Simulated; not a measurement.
Reactions of `CC[O][Zr]([OH])([O]CC)[O]CC`.

Calculated with an electronic-structure code (gas phase, PBE0-D4/def2-TZVP geometries, no zero-point term in ΔE). CBS: MP2 limit from def2 TZ/QZ plus the TZ coupled-cluster correction, frozen cores. This one scheme is used for every species. Functionals use def2-TZVPP. B3LYP here is the variant with VWN-RPA as its local correlation; programs differ in this. def2 core potentials past Kr. For Br, Sn, Zr outer-core shells are correlated without core-valence functions, which leaves a few kJ/mol of doubt a bond. Scalar relativity is left out up to krypton. One conformer a species, not always the lowest.

| reaction | PBE0-D4 (kJ/mol) | B3LYP-D4 (kJ/mol) | PBE-D4 (kJ/mol) | CCSD(T)/CBS(def2) (kJ/mol) |
| --- | --- | --- | --- | --- |
| `CC[O][Zr]([OH])([O]CC)[O]CC` + `S=CS` → `CCSC=S` + `CC[O][Zr]([OH])([OH])[O]CC` | -33 | -28 | -33 | -35 |
| `CC[O][Zr]([OH])([O]CC)[O]CC` + `CCCCCCC` → `CCCCCCCCC` + `CC[O][Zr]([OH])([OH])[O]CC` | -18 | -12 | -15 | -23 |
| `CC[O][Zr]([OH])([O]CC)[O]CC` + `[F][Sn]([Cl])([Cl])[Br]` → `CC[O][Zr]([Cl])([O]CC)[O]CC` + `[OH][Sn]([F])([Cl])[Br]` | 5 | 6 | 3 | 3 |
| `CC[O][Zr]([OH])([O]CC)[O]CC` + `CCN` → `CCNCC` + `CC[O][Zr]([OH])([OH])[O]CC` | -7 | -3 | -5 | -9 |
| `CC[O][Zr]([OH])([O]CC)[O]CC` + `ClCCl` → `CCC(Cl)Cl` + `CC[O][Zr]([OH])([OH])[O]CC` | -48 | -42 | -45 | -53 |

Largest T1 diagnostic: 0.018, for `S=CS`.

Wall-clock times of runs on species here: CCSD(T)/def2-TZVPP single point (13 runs), 3.8 s to 18 min each. They ran on 2 to 11 threads of various AMD EPYC, Arm Neoverse and Intel Xeon processors (where recorded), plus one NVIDIA H100 GPU for 5 of the runs. Some shared hosts and GPUs; development build.
